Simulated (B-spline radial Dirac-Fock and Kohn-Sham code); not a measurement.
Ionisation of each subshell: Ra⁸⁴⁺

System: Ra⁸⁴⁺, configuration [He] 2s2; nuclear rms radius 5.7211 fm (A = 226).

Input file task.json (cfg lists n, l and occupation; rrms is the nuclear radius in fm):

```json
{"items": [{
  "Z": 88,
  "q": 84,
  "cfg": [[1, 0, 2], [2, 0, 2]],
  "A": 226,
  "rrms": 5.7211,
  "do": ["binding"]
}]}
```

Launch: `python xray_run.py task.json out`

These are calculated numbers from a radial finite-basis atomic code; the model is relaxed Dirac-Fock hole states (ΔSCF) with Breit and QED corrections and a finite nucleus. Electron correlation is not included. Energies are counted from the vacuum level.

All terms are in eV, carry their sign (relaxation lowers the binding energy) and add up to the binding energy; ⟨r⟩ is the mean radius of the orbital in the initial state.

```csv
subshell,−ε (Koopmans),relaxation,Breit,self-energy,vacuum polarisation,binding energy,⟨r⟩ (bohr)
K,116195.7,-6.89,-311.28,-289.64,67.75,115655.6,0.014
L1,29122.9,-0.42,-36.01,-50.10,11.13,29047.5,0.058
```

For the deepest level, K (1s), the Breit terms make up -0.269 % of the binding energy, QED -0.192 % and orbital relaxation -0.006 %.

Going to the tabulated ground configuration of the next ion removes an electron from L1 (2s), computed at 29047.5 eV. NIST lists 29050 ± 200 eV as the ionisation energy of this species (theoretical), +2.52 eV from the computed value, within the stated uncertainty.
